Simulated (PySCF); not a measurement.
CHCl, SMILES [CH]Cl (connectivity only; charge and spin as stated), neutral, multiplicity 1. Atoms are numbered in the order given.

```xyz
3

C     -0.1767    -1.1689     0.0000
Cl     0.0111     0.5027     0.0000
H      0.8711    -1.5322     0.0000
```

Coordinates come from a ωB97X-D3(BJ)/def2-TZVPD optimisation. The isomer is the one that the SMILES or the coordinates give; other isomers of the formula were not compared.

The numbers are results of r2SCAN/def2-TZVPD in PySCF, not measurements.

Mulliken values depend strongly on the basis, most of all with diffuse functions as here. ESP charges are fitted to the potential on shells at 1.4 to 2.0 van der Waals radii. Atomic charges (e):

| atom | ESP fit | meta-Löwdin | IAO | Mulliken |
|---|---|---|---|---|
| C1 | -0.37 | -0.25 | -0.31 | -0.03 |
| Cl2 | 0.12 | 0.13 | 0.16 | -0.05 |
| H3 | 0.25 | 0.12 | 0.15 | 0.08 |
